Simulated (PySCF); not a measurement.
Isomers of CH8Si3. Gas-phase values, no solvent. One relaxed conformer stands for each flexible species; it need not be the lowest. Strings in code marks are SMILES.

The T1 excitation (TDA) from two functionals at the same geometries (PBE0-D3(BJ)/def2-TZVP), both in PySCF: PBE-D3(BJ)/def2-TZVP and ωB97X-D3(BJ)/def2-TZVP. Excitations are Tamm–Dancoff values on a coarser integration grid. The basis has no diffuse functions, so Rydberg states are missing or too high.

```json
[
 {"species": "`[SiH3]/C=[SiH]\\[SiH3]`", "ωB97X-D3(BJ)/def2-TZVP (eV)": "2.64"},
 {"species": "`C1[SiH2][SiH2][SiH2]1`", "ωB97X-D3(BJ)/def2-TZVP (eV)": "4.63"},
 {"species": "`C[Si](=[SiH2])[SiH3]`", "ωB97X-D3(BJ)/def2-TZVP (eV)": "2.03"},
 {"species": "`[SiH](=[SiH]/C)/[SiH3]`", "ωB97X-D3(BJ)/def2-TZVP (eV)": "1.96"},
 {"species": "`[SiH2]=[SiH]C[SiH3]` (Si–Si–C–Si torsion 71°)", "ωB97X-D3(BJ)/def2-TZVP (eV)": "1.73"},
 {"species": "`C[SiH]1[SiH2][SiH2]1`", "ωB97X-D3(BJ)/def2-TZVP (eV)": "3.96"}
]
```

Question: What does PBE-D3(BJ)/def2-TZVP give for each?

Answer: 
- `[SiH3]/C=[SiH]\[SiH3]`: 2.45
- `C1[SiH2][SiH2][SiH2]1`: 4.17
- `C[Si](=[SiH2])[SiH3]`: 1.93
- `[SiH](=[SiH]/C)/[SiH3]`: 1.88
- `[SiH2]=[SiH]C[SiH3]` (Si–Si–C–Si torsion 71°): 1.71
- `C[SiH]1[SiH2][SiH2]1`: 3.56
Over these rows, drawn at random from the members with no instability flagged (it was tested for open shells, ions and some series alone), PBE minus ωB97X-D3(BJ): mean -0.21 eV, from -0.45 eV to -0.03 eV.
